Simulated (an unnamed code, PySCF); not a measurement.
Energy difference R1 + R2 → P1, each structure at its B3LYP-D3(BJ)/def2-TZVP stationary point, reached from a drawn start (curvature not checked).
R1: C3H9Ga (SMILES [CH3][Ga]([CH3])[CH3]), charge 0, multiplicity 1.
P1, C3H11GaO (SMILES O.[CH3][Ga]([CH3])[CH3]) (charge 0, multiplicity 1):
```xyz
16

Ga     0.1291     0.0191    -0.2708
C     -0.1128     1.9987    -0.0867
C      1.9692    -0.7344    -0.3756
C     -1.4181    -1.0720    -0.9243
H      0.0659     2.4899    -1.0469
H      0.5952     2.4302     0.6256
H     -1.1262     2.2650     0.2242
H      2.3674    -0.6233    -1.3877
H      1.9790    -1.7985    -0.1327
H      2.6501    -0.2195     0.3046
H     -1.4463    -1.0673    -2.0171
H     -1.3378    -2.1174    -0.6148
H     -2.3775    -0.6788    -0.5785
O     -0.3084    -0.3971     1.9377
H     -1.1059    -0.9390     1.9839
H     -0.5231     0.4444     2.3592
```
R2: H2O (SMILES O), charge 0, multiplicity 1.

P less R. No zero-point or thermal terms; no spin–orbit coupling. One arrangement of each flexible species, with no search for the lowest. No counterpoise correction.

Run with the unnamed code (Gaussian orbitals); PySCF for the D3/D4 terms. All values are computed, each at the level named.

One of these levels gives -11.41 kcal/mol for the reaction energy. Name it.
A) revPBE/def2-TZVPPD
B) revPBE-D4/def2-TZVPPD
C) r2SCAN/def2-TZVPPD

C, r2SCAN/def2-TZVPPD. The others give -4.84 (revPBE/def2-TZVPPD), -9.20 (revPBE-D4/def2-TZVPPD)

The unnamed code is a program for electronic structure.
